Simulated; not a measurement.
Reactions of C₅H₁₀O₂, SMILES `CC(C)(C)OC=O`.

Computed with an electronic-structure code on PBE0-D4/def2-TZVP structures; ΔE is electronic, products minus reactants. CCSD(T)/CBS is the MP2 limit (def2-TZVPP, def2-QZVPP) plus CCSD(T) − MP2 in def2-TZVPP, frozen cores. This one scheme is used for every species, atoms too. Functionals use def2-TZVPP. No spin–orbit coupling; open shells (•) take unrestricted orbitals. Spin–orbit coupling would lower the free atoms: a little for C, O. Bonds to Ge are less sure, by a few kJ/mol each and by 10 to 20 or more in all where they break to atoms, as the def2 sets lack core-valence functions. Scalar relativity is left out up to krypton. One conformer a species, not always the lowest.

```
                                                                        reaction  ωB97M-V (eV)  CCSD(T)/CBS(def2) (eV)
                                             `CC(C)(C)OC=O` → `O=CO` + `C=C(C)C`          0.79                    0.77
                                                 `CC(C)(C)OC=O` → `CCC(C)C(=O)O`         -0.44                   -0.44
                                                   `CC(C)(C)OC=O` → `CCCC(=O)OC`          0.01                    0.04
                                                    `CC(C)(C)OC=O` → `COC1CCCO1`          0.86                    0.87
                                            `CC(C)(C)OC=O` → 5 C• + 10 H• + 2 O•         72.93                   72.69
`CC(C)(C)OC=O` + `[CH3][GeH]([NH2])[F]` → `[CH3][GeH]([F])[NH]C(C)(C)C` + `O=CO`          0.01                   -0.02
                           `CC(C)(C)OC=O` + `CNC=N` → `CN(C=N)C=O` + `CC(C)(C)O`         -0.05                   -0.09
                                                    `CC(C)(C)OC=O` → `CC1CCOCO1`          0.72                    0.71
                                                 `CC(C)(C)OC=O` → `CC(=O)OC(C)C`         -0.25                   -0.23
                                                   `CC(C)(C)OC=O` → `CCOC(=O)CC`         -0.11                   -0.08
```

Largest T1 diagnostic: 0.016, for `O=CO`.

Wall times of runs on species here (5 to 22 atoms): PBE0-D4/def2-TZVPP single point (14 runs), 1.6 to 8.5 s each on 2 to 6 threads, plus one NVIDIA H100 GPU for 8 of the runs; CCSD(T)/def2-QZVPP single point (2 runs), 16 s to 8 min each on 2 threads, plus one NVIDIA H100 GPU for one of the runs. They ran on various AMD EPYC and Arm Neoverse processors (where recorded). Some hosts and some GPUs were shared, and the program was a development build.
